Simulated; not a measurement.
Correlation energies from several functionals, in hartree. Species: As3+ [Ar] 3d10 4s2; Tb7+ [Kr] 4d10 4f7 5s2 5p3; No2+ [Rn] 5f14. Method: non-relativistic Kohn-Sham, r2SCAN, spin-polarised, spherical densities, point nucleus; meta-GGA in the generalised Kohn-Sham scheme; computed with a radial shooting solver on a logarithmic mesh with Libxc functionals. Every spin shell is full or empty, so the densities are truly spherical. Functionals are evaluated on that one density, not self-consistently.

functional     As3+     Tb7+     No2+
PW92        -2.8172  -5.9904  -10.914
VWN5        -2.8305  -6.0168  -10.956
PZ          -2.8140  -5.9760  -10.927
Wigner      -1.6101  -2.9685  -5.4576
Chachiyo    -2.7772  -5.9077  -10.804
PBE         -1.4778  -3.3723  -6.5866
PBEsol      -1.6930  -3.7994  -7.3246
P86         -1.6825  -3.8098  -7.3627
PW91        -1.6097  -3.6495  -7.0425
AM05        -2.5996  -5.6221  -10.342
OP (B88)    -1.4462  -2.9915  -5.5391
TPSS        -1.4820  -3.3746  -6.5829
r2SCAN      -1.4988  -3.4049  -6.6455
B95         -1.7984  -4.2161  -8.2396

Run times: 3 timed runs behind this took 0.19 to 0.34 s of wall time each, on one thread of AMD EPYC 7R43. The hosts were shared with other jobs.
